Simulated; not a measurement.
Reactions of C₉H₈O₂ (`O=CCC(=O)c1ccccc1`).

Program: an electronic-structure code. Geometries: PBE0-D4/def2-TZVP. ΔE: electronic, gas phase. CCSD(T)/CBS is the MP2 limit (def2-TZVPP, def2-QZVPP) plus CCSD(T) − MP2 in def2-TZVPP, frozen cores. This one scheme is used for every species, atoms too. For atomizations the MP2-based limit and the directly extrapolated one differ by several kJ/mol either way, and by 10 to 25 for some Ge, Se and Sn compounds, so smaller differences from it don't rank the levels. DFT in def2-TZVPP. Open shells (•) are unrestricted, without spin–orbit coupling. Spin–orbit coupling would lower the free atoms: a little for C, O. For Ga outer-core shells are correlated without core-valence functions, so the limit isn't a true one: a few kJ/mol of doubt a bond, and 10 to 20 or more in all where bonds break to atoms. Scalar relativity is left out up to krypton. One conformer a species, not always the lowest.

| reaction | PBE-D4 (kcal/mol) | ωB97M-V (kcal/mol) | ωB97X-V (kcal/mol) |
| --- | --- | --- | --- |
| `O=CCC(=O)c1ccccc1` → 9 C• + 8 H• + 2 O• | 2282.3 | 2196.1 | 2190.6 |
| `O=CCC(=O)c1ccccc1` + CH₃SH → `CSc1ccccc1` + `O=CCC=O` | 8.4 | 10.0 | 10.0 |
| `O=CCC(=O)c1ccccc1` + H₂ → `CC(=O)c1ccccc1` + `C=O` | -5.3 | -7.5 | -7.5 |
| `O=CCC(=O)c1ccccc1` + `[NH2][GaH][SiH3]` → `[NH2][GaH][SiH2]C=O` + `CC(=O)c1ccccc1` | 0.5 | 1.4 | 2.0 |
| `O=CCC(=O)c1ccccc1` + H₂O → `O=C(O)c1ccccc1` + `CC=O` | -13.1 | -13.4 | -14.0 |
| `O=CCC(=O)c1ccccc1` + `C1N[SiH2]O1` → `O=CN1CO[SiH2]1` + `CC(=O)c1ccccc1` | -17.8 | -16.6 | -17.1 |
| `O=CCC(=O)c1ccccc1` → `O=C/C=C(\O)c1ccccc1` | -9.6 | -4.6 | -3.5 |
| `O=CCC(=O)c1ccccc1` + H₂S → `O=CCS` + `O=Cc1ccccc1` | 6.8 | 8.0 | 8.0 |
| `O=CCC(=O)c1ccccc1` + `[NH2][ZnH]` → `[NH2][Zn][CH2]C=O` + `O=Cc1ccccc1` | -6.0 | -4.9 | -4.7 |
| `O=CCC(=O)c1ccccc1` + CH₃OH → `COC(=O)CC=O` + `c1ccccc1` | -9.9 | -11.3 | -11.8 |

(1) Give the CCSD(T)/CBS values in the same order. (Estimate.)

Largest T1 diagnostic: 0.016, for `[NH2][GaH][SiH2]C=O`.

Results:

(1) Computed: 2182.5, 9.5, -7.7, 1.1, -10.3, -15.8, -4.5, 8.1, -6.2, -9.5 kcal/mol.

Wall-clock times of runs on species here (2 to 19 atoms): PBE-D4/def2-TZVPP single point (23 runs), 0.1 to 12 s each on 2 to 4 threads, plus one NVIDIA H100 GPU for 6 of the runs; PBE0-D4/def2-TZVP vibrational analysis (14 runs), 0.15 s to 5.7 min each on 2 to 4 threads, plus one NVIDIA H100 GPU for one of the runs. They ran on various AMD EPYC, Arm Neoverse and Intel Xeon processors (where recorded). Some hosts and some GPUs were shared, so the times are rough. The program was a development build.
